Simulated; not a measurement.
Consider the ligand exchange at the Si–C bond: `C#CC[SiH3]` + `S[CH2][GeH3]` → `[SiH3]S[CH2][GeH3]` + `C#CC`.

Isolated molecules relaxed with PBE0-D4/def2-TZVP; ΔE leaves out vibrations. CBS: MP2 limit from def2 TZ/QZ plus the TZ coupled-cluster correction, frozen cores. This one scheme is used for every species. DFT in def2-TZVPP. B3LYP here is the variant with VWN-RPA as its local correlation; programs differ in this. HSE06 is defined as in plane-wave codes. For Ge outer-core shells are correlated without core-valence functions, which leaves a few kJ/mol of doubt a bond. Scalar relativity is left out up to krypton. Each species was taken in one conformer, which may not be the lowest.

`C#CC[SiH3]`:

Cartesian coordinates in Å:
```
C -1.082 0.625 -2.017
C -0.737 0.644 -0.866
C -0.286 0.613 0.506
Si 0.870 -0.856 0.802
H -1.396 0.621 -3.033
H 0.246 1.536 0.759
H -1.136 0.535 1.191
H 2.058 -0.744 -0.081
H 0.153 -2.123 0.515
H 1.311 -0.851 2.223
```

`S[CH2][GeH3]`:

Z-matrix (Å, degrees):
```
C
Ge 1 1.962
S 1 1.808 2 112.6
H 1 1.091 2 111.2 3 -125.2
H 1 1.092 2 108.8 3 116.5
H 2 1.541 1 110.6 3 176.5
H 2 1.539 1 108.3 3 56.9
H 2 1.535 1 109.4 3 -62.4
H 3 1.343 1 97.4 2 -52.6
```

`[SiH3]S[CH2][GeH3]`:

Z-matrix (Å, degrees):
```
Si
S 1 2.127
H 1 1.484 2 106.9
H 1 1.488 2 110.7 3 120.1
H 1 1.488 2 110.7 3 -120.1
C 2 1.816 1 99.0 3 180.0
Ge 6 1.967 2 109.8 1 179.7
H 6 1.092 2 110.4 1 -60.3
H 6 1.092 2 110.4 1 59.9
H 7 1.535 6 109.4 2 60.0
H 7 1.535 6 109.4 2 -60.4
H 7 1.538 6 108.6 2 179.8
```

`C#CC`:

```xyz
7

C    -0.215   -0.086    1.684
C    -0.063   -0.025    0.496
C     0.120    0.048   -0.940
H    -0.350   -0.140    2.738
H    -0.827    0.253   -1.444
H     0.822    0.843   -1.203
H     0.514   -0.893   -1.331
```

| level | ΔE (kJ/mol) | difference from CCSD(T)/CBS |
| --- | --- | --- |
| LDA (SPW92) | -56.6 | 4.7 |
| PBE-D4 | -61.6 | -0.3 |
| revPBE-D4 | -62.1 | -0.8 |
| BLYP-D4 | -60.3 | 1.0 |
| r2SCAN-D4 | -62.6 | -1.3 |
| B97M-V | -63.0 | -1.7 |
| PBE0-D4 | -62.1 | -0.8 |
| B3LYP-D4 | -60.8 | 0.5 |
| r2SCANh-D4 | -62.7 | -1.4 |
| r2SCAN0-D4 | -62.7 | -1.4 |
| HSE06-D4 | -62.2 | -0.9 |
| BHLYP-D4 | -62.1 | -0.8 |
| CAM-B3LYP-D4 | -58.5 | 2.8 |
| ωB97X-V | -59.6 | 1.7 |
| ωB97M-V | -59.0 | 2.3 |
| B2PLYP | -60.2 | 1.1 |
| PBE-QIDH | -61.9 | -0.6 |
| revPBE | -61.3 | 0.0 |
| BLYP | -58.4 | 2.9 |
| r2SCAN | -62.2 | -0.9 |
| PBE0 | -61.1 | 0.2 |
| B3LYP | -59.0 | 2.3 |
| r2SCANh | -62.3 | -1.0 |
| r2SCAN0 | -62.3 | -1.0 |
| BHLYP | -59.8 | 1.5 |
| CAM-B3LYP | -57.3 | 4.0 |
| LC-ωPBE | -59.1 | 2.2 |
| RPA@PBE/def2-TZVPP | -54.9 | 6.4 |
| HF/def2-SVP | -59.6 | 1.7 |
| MP2/def2-SVP | -57.0 | 4.3 |
| CCSD/def2-SVP | -55.2 | 6.1 |
| CCSD(T)/def2-SVP | -55.0 | 6.3 |
| MP2/def2-TZVPP | -61.4 | -0.1 |
| SCS-MP2/def2-TZVPP | -59.9 | 1.4 |
| CCSD/def2-TZVPP | -57.8 | 3.5 |
| CCSD(T)/def2-TZVPP | -58.4 | 2.9 |
| MP2/def2-QZVPP | -62.9 | -1.6 |
| SCS-MP2/def2-QZVPP | -61.5 | -0.2 |
| HF/CBS(def2) | -60.6 | 0.7 |
| MP2/CBS(def2) | -64.2 | -2.9 |
| CCSD(T)/CBS | -61.3 | 0 |

Largest T1 diagnostic among the species: 0.012.

Leaving LDA and LC-ωPBE aside and taking each functional with its dispersion term where it has one, the values spread over 4.5 kJ/mol, from B97M-V to CAM-B3LYP-D4. LDA lies +3.9 kJ/mol from PBE without D4. At CCSD(T), def2-SVP lies +6.3 kJ/mol from the extrapolated value and def2-TZVPP +2.9 kJ/mol.

CCSD(T)/CBS has its own doubt, a few kJ/mol and more with outer-core shells, so smaller differences from it don't rank the levels.

Wall-clock times of runs on species here (7 to 12 atoms): BLYP-D4/def2-TZVPP single point (4 runs), 0.6 to 2.9 s each; PBE0-D4/def2-TZVPP single point (4 runs), 0.75 to 4.4 s each; CAM-B3LYP-D4/def2-TZVPP single point (4 runs), 0.85 to 5.5 s each; r2SCANh-D4/def2-TZVPP single point (4 runs), 1.4 to 8 s each; wB97M-V/def2-TZVPP single point (4 runs), 2.6 to 18 s each; PBE0-D4/def2-TZVP vibrational analysis (4 runs), 21 s to 3.5 min each. They ran on 2 to 4 threads of various AMD EPYC and Arm Neoverse processors (where recorded). Some hosts were shared with other jobs. The program was a development build.
